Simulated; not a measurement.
Starting geometry of a relaxation: [H11Si5]+ (intended: bonds 11 H–Si, 4 Si–Si), flat 2D drawing taken as the geometry.

```xyz
16

Si    -1.5012     2.0500     0.0000
Si    -0.0899     0.1227     0.0000
Si     1.3214    -1.8046     0.0000
Si    -2.0172    -1.2886     0.0000
Si     1.8374     1.5340     0.0000
H     -1.0763     3.4586     0.0000
H     -2.9713     2.0702     0.0000
H      2.1837    -2.9822     0.0000
H      2.5945    -1.0928     0.0000
H      0.2557    -2.8059     0.0000
H     -3.1941    -2.1504     0.0000
H     -1.3051    -2.5622     0.0000
H     -3.0178    -0.2237     0.0000
H      3.0176     2.3982     0.0000
H      2.8366     0.4705     0.0000
H      1.1261     2.8062     0.0000
```
Charge +1, spin multiplicity 1.

Task: Does this structure survive relaxation with B3LYP (VWN5)/def2-TZVP, restricted, and what comes out?

Result: After 80 energy evaluations the energy has fallen by 10.40 eV and it rearranges. Against the intended bonding: No longer counted as bonds: Si2–Si3 (2.39 → 4.83 Å). Newly counted as bonds: Si3–H15 (2.73 → 1.58 Å). The end point (C1): minimum.

Final geometry:
```xyz
16

Si    -1.2077     2.5938     0.8321
Si    -1.1719     0.8238    -0.4327
Si     2.7044    -1.7118     0.9241
Si    -2.9544    -0.6114    -0.9859
Si     1.0299     0.4024    -0.7639
H      0.0428     3.3027     1.1601
H     -2.4410     3.2743     1.2637
H      3.8924    -1.2528     0.1897
H      2.7100    -1.4204     2.3657
H      2.2196    -3.0483     0.5485
H     -2.7824    -1.8719    -0.2346
H     -2.9000    -0.8452    -2.4425
H     -4.1765     0.1105    -0.5804
H      1.4986    -0.4011    -1.9094
H      1.5333    -0.7780     0.4221
H      2.0027     1.4334    -0.3566
```

Another start of this set ends 1.23 eV lower at this level (bonds 12 H–Si, 4 Si–Si; Cs). The run left the plane of its flat start without a push: numerical noise or an electronic solution of lower symmetry broke it. Bonds are judged by distance (1.2 times the sum of covalent radii, 1.32 for bridging hydrogen, 1.5 where pieces are held stiffly; atoms across a flat four-ring of two O, N, S or halogen bridges, and doubly bridged s-block atoms, are not joined).
